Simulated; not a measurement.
Results of a calculation; reference values are marked as such.
Coulomb parameter of the 5f shell of the thorium ion Th+ in the model configuration [Rn] 5f0.5 6d1 7s1.5, as a second difference U = [E(n + 0.25) + E(n - 0.25) - 2 E(n)] / (0.25)^2 with all orbitals relaxed. "Bare": the charge of the atom changes with n. "Screened": the 7s shell takes up the change at fixed total charge, which measures U(5f,5f) + U(7s,7s) - 2 U(5f,7s). Level of theory: Dirac Kohn-Sham, BLYP, spin-unpolarised, spherical densities, finite nucleus; open shells are shared between the two j in proportion to 2j + 1; Fermi nuclear charge, rms radius 5.7848 fm (a radial shooting solver on a logarithmic mesh with Libxc functionals).

case	configuration	E - E(n) (eV)
start	[Rn] 5f0.5 6d1 7s1.5	0.000
bare +0.25	[Rn] 5f0.75 6d1 7s1.5	-1.835
bare -0.25	[Rn] 5f0.25 6d1 7s1.5	2.493
screened +0.25	[Rn] 5f0.75 6d1 7s1.25	0.283
screened -0.25	[Rn] 5f0.25 6d1 7s1.75	-0.096

U(bare) = 10.529 eV, U(screened by 7s) = 2.999 eV.

Run times: 5 timed runs behind this needed 0.21 s of wall time each, on one thread (processor not recorded).
